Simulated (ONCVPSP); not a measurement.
# PW91 ONCV dataset for lanthanum (La), fully relativistic all-electron reference.

The input file (ONCVPSP 4.0.1):

```
# ATOM AND REFERENCE CONFIGURATION
# atsym  z   nc   nv     iexc    psfile
  La 57.00   10    3  -109134      upf
#
#   n    l    f
    1    0    2.00
    2    0    2.00
    2    1    6.00
    3    0    2.00
    3    1    6.00
    3    2   10.00
    4    0    2.00
    4    1    6.00
    4    2   10.00
    5    0    2.00
    5    1    6.00
    5    2    1.00
    6    0    2.00
#
# PSEUDOPOTENTIAL AND OPTIMIZATION
# lmax
    3
#
#   l,   rc,      ep,       ncon, nbas, qcut
    0    3.55    0.00    3    7    2.10
    1    2.65    0.00    4    9    4.60
    2    3.25    0.00    4    8    4.40
    3    2.90    0.06    4    7    3.70
#
# LOCAL POTENTIAL
# lloc, lpopt,  rc(5),   dvloc0
    4    2    2.15    4.00
#
# VANDERBILT-KLEINMAN-BYLANDER PROJECTORs
# l, nproj, debl
    0    1    3.90
    1    2    0.70
    2    2    1.50
    3    1    3.60
#
# MODEL CORE CHARGE
# icmod, fcfact, rcfact
    0    0.00    0.00
#
# LOG DERIVATIVE ANALYSIS
# epsh1, epsh2, depsh
   -2.00    5.00    0.02
#
# OUTPUT GRID
# rlmax, drl
    6.00    0.01
#
# TEST CONFIGURATIONS
# ncnf
    4
# nvcnf
#   n    l    f
    3
    5    1    6.00
    5    2    1.00
    6    0    1.00
#
    3
    5    1    6.00
    5    2    1.00
    6    0    0.00
#
    3
    5    1    6.00
    5    2    0.00
    6    0    0.00
#
    3
    5    1    6.00
    5    2    1.50
    6    0    1.50
#
```

Command:

```bash
oncvpspr.x < La.dat > La.out
```

Output (shortened: citation, most of the input echo, consistency checks and plot data are left out):

```
ONCVPSP  (Optimized Norm-Conservinng Vanderbilt PSeudopotential)
relativistic version 4.0.1

#   n    l    f        energy (Ha)
    1    0    2.00    -1.4230780D+03
    2    0    2.00    -2.2645091D+02
    2    1    6.00    -1.9838557D+02    -2.1357353D+02
    3    0    2.00    -4.8434749D+01
    3    1    6.00    -4.0045896D+01    -4.3005691D+01
    3    2   10.00    -2.9901101D+01    -3.0534309D+01
    4    0    2.00    -9.7806331D+00
    4    1    6.00    -7.1529081D+00    -7.7831993D+00
    4    2   10.00    -3.7691381D+00    -3.8785304D+00
    5    0    2.00    -1.4306694D+00
    5    1    6.00    -7.9591036D-01    -8.8844815D-01
    5    2    1.00    -1.1202896D-01    -1.1894092D-01
    6    0    2.00    -1.3660017D-01

Reference configufation results
  iterations    24
  all-electron total energy (Ha)   -8.49860714D+03

Begin loop to  construct optimized pseudo wave functions
and semi-local pseudopoentials for all angular momenta

Calculating optimized projector #   1

 for l=   0

    Fraction of norm inside rc  0.303490
    Optimizing pswf for qcut=   2.10 a_B^-1,  ecut=   2.21 Ha
    Residual kinetic energy error=  2.59D-05 Ha
 ERROR pspot:  first pseudo wave function has node,          program will stop
 ERROR pspot: try changing psp parameters for this l
```

The run stopped because the optimised pseudo-wave of the first projector has a node, so the radial equation cannot be inverted for a potential.

The run took about 1 s on one core of a shared server CPU.
